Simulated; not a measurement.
A made-up structure of CH3BOS, closed shell:

```
atom    x (Å)    y (Å)    z (Å)
  B1   0.0779   0.8518   1.1165
  S2  -0.2619  -0.8422   0.7072
  C3  -0.0879  -0.8859  -1.0935
  O4   0.1901   0.0280  -1.7984
  H5   0.0205   1.1217   2.2746
  H6   0.4972   0.9061  -2.0734
  H7  -0.2799  -1.9072  -1.4693
```

It is relaxed with PBE-D4/def2-SVP and then PBE0-D4/def2-TZVP. Atoms count as bonded within 1.22 times the sum of their covalent radii (H–H: 0.88 Å). The end point is not checked to be a true minimum.

(1) Does its bonding change? (Judge from chemistry; the calculation decides.)

Results:

(1) Computed: Yes. Formed: B1–H6; broken: O4–H6.

Where it ends: The first stage lowers the energy by 5.25 eV in 20 steps. It ends as CH₃BOS ([BH2][S][CH][O]):
```json
{"atom": "B1", "x (Å)": "0.1386", "y (Å)": "0.8641", "z (Å)": "0.6799"}
{"atom": "S2", "x (Å)": "-0.2755", "y (Å)": "-0.8489", "z (Å)": "0.4627"}
{"atom": "C3", "x (Å)": "-0.1055", "y (Å)": "-1.1029", "z (Å)": "-1.3208"}
{"atom": "O4", "x (Å)": "0.2099", "y (Å)": "-0.2869", "z (Å)": "-2.1233"}
{"atom": "H5", "x (Å)": "0.0939", "y (Å)": "1.2649", "z (Å)": "1.8000"}
{"atom": "H6", "x (Å)": "0.4351", "y (Å)": "1.5330", "z (Å)": "-0.2552"}
{"atom": "H7", "x (Å)": "-0.3405", "y (Å)": "-2.1512", "z (Å)": "-1.5795"}
```

Labels in which every atom is bracketed show which atoms are joined, not bond orders.

For scale, one of the runs: PBE0-D4/def2-TZVP relaxation, 148 basis functions, launched by `dft run in.yaml --threads 2 --pin off --events-out ev --progress --plain --max-ram 4352MiB`. Hardware: 2 CPU threads of an Arm Neoverse V1, shared host. Wall time about 27 s.
